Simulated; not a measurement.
All-electron atom: neutral oganesson in [Rn] 5f14 6d10 7s2 7p5.75 6f0.25 (fractional occupations, a model configuration).

All-electron calculation, Dirac Kohn-Sham, exchange-only LDA, spin-unpolarised, spherical densities, finite nucleus; open shells fill j = l - 1/2 first; Fermi nuclear charge, rms radius 6.14 fm (estimated from 0.836 A^(1/3) + 0.57 fm). Program: a radial shooting solver on a logarithmic mesh with Libxc functionals.

Energy parts (eV):
part                   energy
total             -1491243.08
kinetic            2278113.09
electron-nucleus  -4268294.41
Hartree             519210.86
exchange            -20272.61

Orbitals (lengths in bohr, moments of r in powers of bohr):
orbital  occ.  eigenvalue (eV)      <r^4>      <r^2>       <r>
1s1/2       2        -221391.9  4.405e-08  0.0001160  0.008833
2s1/2       2        -46238.44  5.048e-06   0.001627   0.03615
2p1/2       2        -45367.67  2.490e-06   0.001008   0.02739
2p3/2       4        -30610.66  9.226e-06   0.002155   0.04196
3s1/2       2        -12556.22  0.0001853    0.01092   0.09683
3p1/2       2        -12066.88  0.0001451   0.009377   0.08870
3p3/2       4        -8465.254  0.0003709    0.01536    0.1147
3d3/2       4        -7633.349  0.0002202    0.01116   0.09741
3d5/2       6        -7063.822  0.0002754    0.01265    0.1042
4s1/2       2        -3694.815   0.003463    0.04913    0.2080
4p1/2       2        -3440.591   0.003251    0.04703    0.2025
4p3/2       4        -2395.774   0.007219    0.07074    0.2493
4d3/2       4        -1986.132   0.006692    0.06645    0.2401
4d5/2       6        -1828.427   0.008014    0.07296    0.2520
4f5/2       6        -1292.963   0.006270    0.06127    0.2307
4f7/2       8        -1245.750   0.006813    0.06407    0.2362
5s1/2       2        -1021.465    0.04803     0.1862    0.4076
5p1/2       2        -902.1026    0.05081     0.1902    0.4109
5p3/2       4        -589.7813     0.1103     0.2807    0.5000
5d3/2       4        -412.4419     0.1381     0.3088    0.5222
5d5/2       6        -370.2229     0.1660     0.3386    0.5470
6s1/2       2        -218.7850     0.7220     0.7231    0.8061
6p1/2       2        -171.7338     0.8907     0.7968    0.8449
5f5/2       6        -157.2754     0.2859     0.4241    0.6064
5f7/2       8        -147.4708     0.3138     0.4441    0.6206
6p3/2       4         -97.0857      2.193      1.244     1.056
6d3/2       4         -39.7422      4.975      1.805     1.263
6d5/2       6         -32.7570      6.509      2.051     1.345
7s1/2       2         -27.6445      19.55      3.660     1.809
7p1/2       2         -15.3253      37.56      4.932     2.089
7p3/2    3.75          -6.1554      165.1      10.03     2.961
6f5/2    0.25          -0.0719  1.073e+07       2925     52.47
6f7/2       0          -0.0719  1.073e+07       2925     52.47

The highest occupied level is 6f5/2 at -0.072 eV. Summed over all electrons, <r^2> = 827.1 bohr^2, which gives a Langevin (diamagnetic) susceptibility term of -655 x 10^-6 cm^3/mol. The electron density at the nucleus is 6.072e+07 e/bohr^3. The density falls to 0.001 e/bohr^3 at r = 4.81 bohr.

Timing: the run behind this needed 0.29 s on one thread (processor not recorded).
